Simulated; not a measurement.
The gradient vanishes at this geometry of C3H6Ge, reached from a start meant as C3H6Ge (point group Cs).

```xyz
10

Ge     0.1221     0.1316    -0.0238
C      2.0738     0.1239     0.0533
C     -1.4868     0.8084    -0.2329
C     -1.6760    -0.6990     0.0869
H      2.4589    -0.5761    -0.6974
H      2.3913    -0.1964     1.0524
H      2.4361     1.1376    -0.1527
H     -2.1940     1.6107    -0.4342
H     -2.0284    -1.3631    -0.7143
H     -2.0971    -0.9775     1.0627
```
Charge 0, spin multiplicity 1.

Question: A frequency calculation with PBE/def2-TZVP, restricted follows. What does it show?

Answer: First-order saddle, 98i cm⁻¹. Modes (cm⁻¹): 98i, 66, 107, 476, 509, 583 (the lowest ones). The lowest imaginary mode moves mainly H5, H6, H8, H7, C2. Stepping along it and relaxing lowers the energy by 190.1 kJ/mol: it rearranges (lost Ge1–C4), and the point group is then Cs (minimum). The intended structure (SMILES [GeH3][C]1=CC1) lies 122.7 kJ/mol above that minimum at this level, and below the saddle shown.
